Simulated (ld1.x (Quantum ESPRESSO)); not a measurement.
The numbers below are computed, except where a source is named.
Hardness and transferability of assorted potentials

Generated with ld1.x 7.5 (TM, RRKJ, ultrasoft, PAW), atompaw 4.2 or ONCVPSP 4.0.1. The cutoff is in Ry: for ld1.x and atompaw files where the sum of valence levels is converged to 10 mRy in a Bessel basis, for ONCV files where the hardest occupied wave has 1 mHa per electron of residual kinetic energy. The error is the largest all-electron minus pseudo excitation energy over each file’s own four to seven test configurations (ionisations up to +4, promotions, holes and added fractions of an electron), all of which were solved. The labels leave out finer settings (local radius, basis sizes, second energies), which also bear on the numbers. Spin-polarised tests are not counted. The rows are a selection from randomly drawn settings: files with unsolved tests, undetermined cutoffs or missed reference levels are left out.

A true bound ghost makes a file unfit for plane-wave use even where its test errors are small: the radial tests pick states by their node count and pass the ghost by.

```csv
element,potential,cutoff (Ry),largest error (meV),bound ghosts
Sr,"TM, PBE, scalar-relativistic, rc 3.08/1.86/2.54 (spd), local s, core correction no, reference 4p6 4d0 5s2 5p0",30,-720,none
Ru,"PAW, PBE, scalar-relativistic, rc 2.40/2.75/1.65 (spd), local smoothed, core correction yes, reference 4d7 5s0 5p0",40,-429,none
Sn,"TM, PBE, scalar-relativistic, rc 1.50/2.25/2.00 (spd), local d, core correction yes, reference 5s1.5 5p2.5",35,-47,"s, p"
W,"TM, PBE, fully relativistic, rc 2.60/1.45/2.45 (spd), local s, core correction yes, reference 5p6 5d4 6s1.5 6p0",80,-883,none
```

Q: Fill in the row for F: ultrasoft, Wu–Cohen, scalar-relativistic, rc 0.90/1.45 (sp), local smoothed, core correction no, reference 2s2 2p4.5.

A: cutoff 35 Ry, largest error +107 meV, bound ghosts: none.

Q: Fill in the row for S: ultrasoft, BP86, scalar-relativistic, rc 1.50/1.45 (sp), local smoothed, core correction yes, reference 3s1 3p5.

A: cutoff 15 Ry, largest error +16 meV, bound ghosts: none.

Q: Fill in the row for At: TM, LDA (PZ), scalar-relativistic, rc 1.80/2.25 (sp), local s, core correction no, reference 6s1.5 6p5.5.

A: cutoff 30 Ry, largest error +147 meV, bound ghosts: none.

Run times: 7 timed runs behind this needed 0.68 to 2.5 s of wall time each (median 1.9 s), on one thread (processor not recorded).
